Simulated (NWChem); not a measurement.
System: AlH3O2Cl2; SMILES of its parts O.[OH][Al]([Cl])[Cl]

```xyz
8

Al    -0.1988     0.0704     0.1467
Cl     0.7776     1.9115     0.4649
Cl     1.0613    -1.6044    -0.2126
O     -1.7356    -0.2031     0.8677
H     -1.9680    -0.0711     1.7869
O     -1.0969     0.0952    -1.5887
H     -2.0139    -0.0788    -1.3075
H     -0.8115    -0.6454    -2.1449
```
Atoms are numbered in this order, from 1.

Level: PBE0/def2-SVP (NWChem), optimised geometry, unscaled harmonic frequencies. 

Task: List the harmonic frequencies with IR intensities, and the thermochemistry.

Result: 
```csv
frequency (cm⁻¹),IR intensity (km/mol)
120,2.2
129,4.4
155,5.0
195,39.3
231,89.5
252,84.5
317,70.2
416,13.8
481,58.9
532,148.6
632,269.0
643,338.6
719,24.0
865,130.0
1585,108.8
3735,115.7
3859,195.3
4001,111.4
```

```yaml
zero_point_energy: 27.0 kcal/mol
thermal correction to the enthalpy at 298.15 K (with zero-point energy): 32.6 kcal/mol
heat capacity Cv: 26.0 cal/(mol K)
entropy at 298.15 K and 1 atm (symmetry number 1): 88.1 cal/(mol K)
dipole_moment: 4.24 D
```

Rigid rotor and harmonic oscillator.
